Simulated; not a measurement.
The gradient vanishes at this geometry of W(O)2F (point group Cs).

```xyz
4

W      0.0802     0.1998     0.1235
O      1.5442    -0.4256    -0.4694
O     -0.4913    -0.7647     1.3999
F     -1.1331     0.9906    -1.0542
```
Charge 0, spin multiplicity 2.

Question: A frequency calculation with PBE0/def2-TZVP with def2 ECPs, unrestricted as run follows. What does it show?

Answer: Minimum. Harmonic wavenumbers (cm⁻¹): 121, 209, 336, 691, 1012, 1064. No other multiplicity that converged ends lower. At this point <S²> = 0.76. Spin–orbit coupling is left out, which matters for heavy atoms.
